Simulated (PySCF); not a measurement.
# Assignment exercise: C7H4FNO

Atoms are numbered as in `[F:1][c:2]1[cH:3][n:4][cH:5][c:6]2[o:7][cH:8][cH:9][c:10]12`. Each H is labelled by its parent atom.

How the numbers were obtained: GFN2-xTB structure, shielding tensors at PBE0/pcSseg-1 (GIAO), in PySCF (a single conformation, no relativistic terms, in vacuum).

References, each an isolated molecule treated in the same way: TMS for ¹³C, ¹H.

Question: Assign these signals to the numbered atoms. ¹³C{¹H} NMR (computed): δ 162.2, 159.5, 152.3, 135.4, 134.7, 129.5, 109.6.

Answer: 
| δ (ppm) | atoms | environment | reason |
| --- | --- | --- | --- |
| 162.2 | C2 | aromatic carbon bearing fluorine | σ withdrawal by the attached heteroatom moves it downfield of the ring CH carbons |
| 159.5 | C6 | ring-fusion aromatic carbon | – |
| 152.3 | C8 | aromatic CH next to the ring oxygen | – |
| 135.4 | C3 | aromatic CH next to a ring nitrogen | – |
| 134.7 | C5 | aromatic CH next to a ring nitrogen | – |
| 129.5 | C10 | ring-fusion aromatic carbon | – |
| 109.6 | C9 | aromatic CH | – |

C3 and C5 lie closer than the usual error of such a calculation, so a measured spectrum could show them in the other order.

Question: Assign these signals to the numbered atoms. ¹H NMR (400 MHz, computed): δ 9.04 (s, 1H), 8.78 (m, 1H), 7.79 (m, 1H), 7.27 (m, 1H).

Answer: 
| δ (ppm) | atoms | environment | reason |
| --- | --- | --- | --- |
| 9.04 | H(C5) | hydrogen on an aromatic CH next to a ring nitrogen | ring current plus the neighbouring ring nitrogen |
| 8.78 | H(C3) | hydrogen on an aromatic CH next to a ring nitrogen | – |
| 7.79 | H(C8) | hydrogen on an aromatic CH next to the ring oxygen | ring-current deshielding |
| 7.27 | H(C9) | hydrogen on an aromatic CH | ring-current deshielding |

Splittings by ¹⁹F in the carbon and heteronuclear signals aren't shown, as no couplings were computed. Shifts are as computed. Against solution values, carbons near 30 ppm lie about +3 ppm off and those near 130 ppm about +5 ppm. Of 1211 compounds with measured shifts, 218 miss one by over three times the rms of a fit or turn the order of signals round; such compounds aren't used in these exercises. Multiplicities follow the n + 1 count of equivalent neighbours, as no J values were calculated; m marks all less simple cases, F and P coupling included.

Run time: the PBE0/pcSseg-1 NMR shielding run behind this (14 atoms in its input) took 46 s on one thread of Intel Xeon Platinum 8259CL, with a peak memory of 0.84 GiB. The host was shared with other jobs.
